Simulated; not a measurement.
Program: an electronic-structure code.

Input:

```yaml
crystal:
  lattice:
    - [7.398, 0.0, 0.0]
    - [-3.699, 6.406856, 0.0]
    - [0.0, 0.0, 14.0]
  atoms:
    - { symbol: C, position: [-0.00259464, -0.00073066, 0.04688563] }
    - { symbol: C, position: [0.21958442, 0.1103772, 0.04691403] }
    - { symbol: C, position: [-0.00265329, 0.33265643, 0.04688106] }
    - { symbol: C, position: [0.21966962, 0.44385127, 0.04688794] }
    - { symbol: C, position: [-0.00259054, 0.66602682, 0.04691206] }
    - { symbol: C, position: [0.21957275, 0.77713064, 0.04690494] }
    - { symbol: C, position: [0.33072275, -0.00069733, 0.04691817] }
    - { symbol: C, position: [0.55297761, 0.11046882, 0.04690987] }
    - { symbol: C, position: [0.33082191, 0.33275395, 0.04692052] }
    - { symbol: C, position: [0.55294591, 0.4438346, 0.04693325] }
    - { symbol: C, position: [0.33079517, 0.6659868, 0.04689854] }
    - { symbol: C, position: [0.55290019, 0.77705773, 0.04690554] }
    - { symbol: C, position: [0.66410075, -0.00062508, 0.04689881] }
    - { symbol: C, position: [0.88619017, 0.11044639, 0.0468793] }
    - { symbol: C, position: [0.66412879, 0.33266968, 0.04692084] }
    - { symbol: C, position: [0.8862127, 0.44374856, 0.0469107] }
    - { symbol: C, position: [0.66404528, 0.66596832, 0.04691946] }
    - { symbol: C, position: [0.88627751, 0.77709328, 0.04690824] }
    - { symbol: Zr, position: [0.16667887, 0.22391433, 0.40535839] }
    - { symbol: Cl, position: [-0.13928719, -0.06263428, 0.34907362] }
    - { symbol: Cl, position: [0.45488335, 0.20486722, 0.3513301] }
    - { symbol: Cl, position: [0.18691164, 0.53055148, 0.34970801] }
    - { symbol: Cl, position: [0.16400467, 0.22304422, 0.57181639] }
basis:
  ecutwfc: 420.0
kpoints:
  mp_grid: { grid: [2, 2, 1] }
hamiltonian:
  xc: pbe
  pseudopotentials: { kind: paw, paw: { folder: soft_1 } }
scf:
  occupations: { method: fermi_dirac, width: 0.05 }
  lower_state_search: "off"
  max_iter: 69
neb:
  images: 5
  f_tol: 0.03
  initial_path: idpp
  max_iterations: 8
  optimiser: cg
  final_atoms:
    - { symbol: C, position: [0.00491732, 0.00047273, 0.0383448] }
    - { symbol: C, position: [0.22570235, 0.11084985, 0.03828443] }
    - { symbol: C, position: [0.00368171, 0.33285427, 0.03832122] }
    - { symbol: C, position: [0.22692552, 0.44445375, 0.03829773] }
    - { symbol: C, position: [0.00395546, 0.6674272, 0.03831774] }
    - { symbol: C, position: [0.22663406, 0.77873966, 0.03828771] }
    - { symbol: C, position: [0.33700893, -0.0004806, 0.03826964] }
    - { symbol: C, position: [0.56021048, 0.11110905, 0.03829004] }
    - { symbol: C, position: [0.33729586, 0.33408403, 0.03826788] }
    - { symbol: C, position: [0.55995192, 0.44539277, 0.03828077] }
    - { symbol: C, position: [0.33823735, 0.66713445, 0.03830329] }
    - { symbol: C, position: [0.55898463, 0.77747061, 0.03832661] }
    - { symbol: C, position: [0.67058657, 0.00073286, 0.03833164] }
    - { symbol: C, position: [0.89330544, 0.11207597, 0.03834446] }
    - { symbol: C, position: [0.67154309, 0.33380509, 0.03829838] }
    - { symbol: C, position: [0.89233292, 0.44417948, 0.0383235] }
    - { symbol: C, position: [0.67030747, 0.66615773, 0.03832526] }
    - { symbol: C, position: [0.89357847, 0.77776815, 0.03834035] }
    - { symbol: Zr, position: [0.24589024, 0.17507989, 0.41633735] }
    - { symbol: Cl, position: [0.20928085, -0.10733667, 0.32719275] }
    - { symbol: Cl, position: [0.413202, 0.19200213, 0.55989073] }
    - { symbol: Cl, position: [0.44520201, 0.48294895, 0.33099275] }
    - { symbol: Cl, position: [-0.08321637, 0.13161333, 0.44758667] }
  order_check: true
```

Launched with:

```bash
$ dft run input.yaml --threads 2 --pin off --max-ram 5120MiB --backend cpu --events-out ev --progress --plain --runs-dir out
```

**Question.** What does the program answer?

**Answer.** The input was rejected before any iteration.

```
Error: YAML parse error: error: line 46 column 14: unknown variant `cg`, expected one of quadratic_models, fire, lbfgs
  --> <input>:46:14
   |
44 |   initial_path: idpp
45 |   max_iterations: 8
46 |   optimiser: cg
   |              ^ unknown variant `cg`, expected one of quadratic_models, fire, lbfgs
47 |   final_atoms:
48 |     - { symbol: C, position: [0.00491732, 0.00047273, 0.0383448] }
```

Cost: the PBE path search behind this (23 atoms in its input) lasted 0.03 s of wall time on 2 threads of Arm Neoverse V1. The host was shared, and the program was a development build.
